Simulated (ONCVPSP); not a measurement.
Building the ONCV potential for terbium (Tb) (PBE, scalar-relativistic).

ONCVPSP 4.0.1 was run on this input:

```
# ATOM AND REFERENCE CONFIGURATION
# atsym  z   nc   nv     iexc    psfile
  Tb 65.00    9    4        4      upf
#
#   n    l    f
    1    0    2.00
    2    0    2.00
    2    1    6.00
    3    0    2.00
    3    1    6.00
    3    2   10.00
    4    0    2.00
    4    1    6.00
    4    2   10.00
    4    3    9.00
    5    0    2.00
    5    1    6.00
    6    0    1.50
#
# PSEUDOPOTENTIAL AND OPTIMIZATION
# lmax
    3
#
#   l,   rc,      ep,       ncon, nbas, qcut
    0    2.15    0.00    5   10    6.60
    1    1.85    0.00    4    7    8.80
    2    2.00    0.39    4    9    4.40
    3    1.10    0.00    3    7   14.10
#
# LOCAL POTENTIAL
# lloc, lpopt,  rc(5),   dvloc0
    4    5    0.85   -1.00
#
# VANDERBILT-KLEINMAN-BYLANDER PROJECTORs
# l, nproj, debl
    0    2    3.70
    1    3    3.20
    2    2    0.50
    3    2    1.00
#
# MODEL CORE CHARGE
# icmod, fcfact, rcfact
    1    0.50    0.00
#
# LOG DERIVATIVE ANALYSIS
# epsh1, epsh2, depsh
   -3.00    5.00    0.02
#
# OUTPUT GRID
# rlmax, drl
    6.00    0.01
#
# TEST CONFIGURATIONS
# ncnf
    4
# nvcnf
#   n    l    f
    4
    4    3    9.00
    5    0    2.00
    5    1    6.00
    6    0    2.00
#
    4
    4    3    9.00
    5    0    2.00
    5    1    6.00
    6    0    1.00
#
    4
    4    3    9.00
    5    0    2.00
    5    1    6.00
    6    0    0.00
#
    5
    4    3    9.00
    5    0    2.00
    5    1    6.00
    6    0    1.50
    5    2    0.50
#
```

Command:

```bash
oncvpsp.x < Tb.dat > Tb.out
```

Output (shortened: citation, most of the input echo, consistency checks and plot data are left out):

```
[... start of the log left out ...]
   3   2       -0.146555       -0.128540    109.74

   4   3       -0.222623       -0.214445    242.86

 Testing for highly-localized positive-energy ghosts
       l    <radius>/rc     E Basis Diag.   E Cutoff

       1        0.191208        4.051857     87.71  WARNING - GHOST(+)

       2        0.725580        4.842463    109.74  WARNING - GHOST(+)

Test configuration 0

   n   l     f        eae           eps        diff
   1   0  2.0000-1906.01457014
   2   0  2.0000 -316.04646501
   2   1  6.0000 -280.82531825
   3   0  2.0000  -70.18307730
   3   1  6.0000  -59.32312669
   3   2 10.0000  -45.18268685
   4   0  2.0000  -13.98855537
   4   1  6.0000  -10.41405933
   4   2 10.0000   -5.51008231
   4   3  9.0000   -0.22246918   -0.22262335   -1.54D-04
   5   0  2.0000   -1.85725074   -1.85724935    1.38D-06
   5   1  6.0000   -1.02456762   -1.02457001   -2.38D-06
   6   0  1.5000   -0.22558979   -0.22558827    1.53D-06

    Total energies and differences
      AE_ref= -1.17088510D+04  AE_tst= -1.17088510D+04  dif=  0.00D+00
      PS_ref= -1.26762756D+02  PS_tst= -1.26762756D+02  dif= -1.45D-12
      PSP excitation error=  1.45D-12

Test configuration 1

sratom123: lschfb convergence ERROR n,l,iter=   4   3   4
```

The run stopped because the all-electron bound-state solver failed for one shell.

The run took about 3.4 s on one core of a shared server CPU.
